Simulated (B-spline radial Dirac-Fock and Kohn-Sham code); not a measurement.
The Hs atom: differential elastic cross section for electrons at 300 eV

Method: relativistic (Dirac) partial waves in the static field of the Dirac-Fock atom with Furness-McCarthy exchange, without polarisation or absorption potentials. Computed with an atomic code on a B-spline grid.

| θ (°) | dσ/dΩ (a₀²/sr) | Sherman function |
| --- | --- | --- |
| 0 | 109 | 0.000 |
| 1 | 108 | 0.000 |
| 2 | 104 | 0.000 |
| 3 | 98.0 | 0.000 |
| 5 | 81.1 | 0.000 |
| 7 | 61.3 | -0.001 |
| 10 | 34.2 | -0.003 |
| 15 | 8.09 | -0.024 |
| 20 | 0.955 | -0.191 |
| 25 | 1.08 | -0.061 |
| 30 | 2.09 | 0.041 |
| 40 | 1.39 | 0.165 |
| 50 | 0.0700 | 0.882 |
| 60 | 0.355 | -0.473 |
| 70 | 0.663 | -0.330 |
| 80 | 0.362 | -0.259 |
| 90 | 0.225 | 0.251 |
| 100 | 0.258 | 0.425 |
| 110 | 0.0941 | 0.545 |
| 120 | 0.0989 | -0.459 |
| 130 | 0.442 | -0.220 |
| 140 | 0.463 | -0.164 |
| 150 | 0.0678 | -0.248 |
| 160 | 0.294 | 0.089 |
| 170 | 1.45 | 0.019 |
| 180 | 2.18 | 0.000 |

Task: What integrated cross sections go with this distribution?

Result: The total elastic cross section is 14.4 a₀², the first transport cross section 4.40 a₀² and the second, weighted with (3/2) sin²θ, 4.87 a₀². The mean deflection is ⟨1 − cos θ⟩ = 0.305, and 12 % of the collisions scatter beyond 90°.

On this grid of angles the cross section has minima near 20°, 50°, 90°, 110°, 150°, from interference among the few low partial waves with large phase shifts.
